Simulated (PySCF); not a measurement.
Zn, charge +1, doublet.

Here is a job for PySCF.
```python
from pyscf import gto, scf, dft, solvent

mol = gto.Mole()
mol.atom = '''
    Zn    0.000000    0.000000    0.000000
'''
mol.basis = '6-31g*'
mol.charge = 1
mol.spin = 1
mol.verbose = 3
mol.build()

mf = dft.UKS(mol)
mf.xc = 'm062x'
mf.kernel()
mf.analyze()
```

Question: What does this run give for the total energy, number of basis functions, <S^2>, HOMO energy?

Answer: 
The total energy comes out as -1778.7020 Eh, the number of basis functions comes out as 34 and the <S^2> comes out as 0.750. The HOMO energy comes out as -15.07 eV.

These values belong to the state on which the SCF converged, which isn't shown to be the lowest.
